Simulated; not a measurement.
A set of 12 reactions (hydrogenolysis), with CCSD(T)/CBS values in kJ/mol:

```tsv
reaction	ΔE
`COB(C)Br` + H₂ → `COBBr` + CH₄	-11.6
`C[CH]([AlH2])[AlH][SiH3]` + H₂ → `C[CH2][AlH][SiH3]` + `[AlH3]`	-1.9
`O[Si](O)(F)[SiH2]F` + H₂ → `O[SiH](O)F` + `F[SiH3]`	-41.2
`CC(F)[SiH2]F` + H₂ → `FC[SiH2]F` + CH₄	-54.0
`CCCCCCCBr` + H₂ → `CCCBr` + `CCCC`	-59.0
`NC[SiH](N)F` + H₂ → `NC[SiH2]F` + NH₃	57.1
`CC(F)([SiH3])Br` + H₂ → `FC([SiH3])Br` + CH₄	-44.9
`C[SiH2]C(F)Cl` + H₂ → `FC([SiH3])Cl` + CH₄	-19.0
`C[CH2][AlH][I]` + H₂ → `[CH3][AlH][I]` + CH₄	-82.8
`F/C(I)=C\I` + H₂ → `F/C=C\I` + HI	-69.9
`C=NC(=O)OBCl` + H₂ → `C=NC=O` + `OBCl`	-52.5
`C[CH](C)[Ga]([CH](C)C)[CH](C)C` + H₂ → `C[CH](C)[GaH][CH](C)C` + `CCC`	-43.2
```

Isolated molecules relaxed with PBE0-D4/def2-TZVP; ΔE leaves out vibrations. CCSD(T)/CBS is the MP2 limit (def2-TZVPP, def2-QZVPP) plus CCSD(T) − MP2 in def2-TZVPP, frozen cores. This one scheme is used for every species. Double bonds are as drawn, so ΔE can hold a change between cis and trans. Functionals use def2-TZVPP. B3LYP here is the variant with VWN-RPA as its local correlation; programs differ in this. Elements past krypton have def2 core potentials. For Br, Ga, I outer-core shells are correlated without core-valence functions, which leaves a few kJ/mol of doubt a bond. Scalar relativity is left out up to krypton. One conformer a species, not always the lowest.

Problem. Give the mean, mean absolute and largest difference (level minus CCSD(T)/CBS, kJ/mol) for: PBE-D4, B3LYP-D4, ωB97M-V, B2PLYP, PBE, r2SCAN, MP2/def2-TZVPP, SCS-MP2/def2-TZVPP, CCSD/def2-TZVPP, CCSD(T)/def2-TZVPP, HF/def2-QZVPP, SCS-MP2/def2-QZVPP, MP2/CBS(def2), CCSD/CBS(def2). (An estimate is asked.)

Solution. The program gave:
```
             level   mean  mean absolute  largest
            PBE-D4    3.5            4.5     20.5
          B3LYP-D4   -2.1            4.2     -7.1
           ωB97M-V   -1.8            3.0     -8.3
            B2PLYP   -8.3            8.3    -16.2
               PBE   -4.3            6.7    -16.8
            r2SCAN   -0.9            4.2    -12.5
    MP2/def2-TZVPP    3.3            4.3     10.4
SCS-MP2/def2-TZVPP   -3.0            3.1    -11.1
   CCSD/def2-TZVPP   -7.3            7.3    -14.7
CCSD(T)/def2-TZVPP   -1.9            2.3     -5.6
     HF/def2-QZVPP  -28.7           28.7    -53.1
SCS-MP2/def2-QZVPP   -2.2            2.7     -9.0
     MP2/CBS(def2)    5.2            5.5     13.2
    CCSD/CBS(def2)   -5.5            5.5     -9.1
```

The largest T1 diagnostic in the set is 0.016, for `C=NC=O` (customary mark 0.02).

CCSD(T)/CBS is a level of theory with its own doubt, and the functionals carry their triple-zeta basis error, so these figures describe this set and don't rank the functionals.

Wall times of runs on species here (2 to 31 atoms): PBE-D4/def2-TZVPP single point (33 runs), 0.1 to 8.5 s each on 2 to 11 threads, plus one NVIDIA H100 GPU for 3 of the runs; CCSD(T)/def2-QZVPP single point (8 runs), 0.15 s to 4.8 min each on 2 threads, plus one NVIDIA H100 GPU for one of the runs; MP2/def2-QZVPP single point (25 runs), 3.5 to 55 s each on 2 to 11 threads, plus one NVIDIA H100 GPU for 6 of the runs; PBE0-D4/def2-TZVP vibrational analysis (21 runs), 0.15 s to 5.1 min each on 2 to 4 threads. They ran on various AMD EPYC, Arm Neoverse and Intel Xeon processors (where recorded). Some hosts and some GPUs were shared, and the program was a development build.
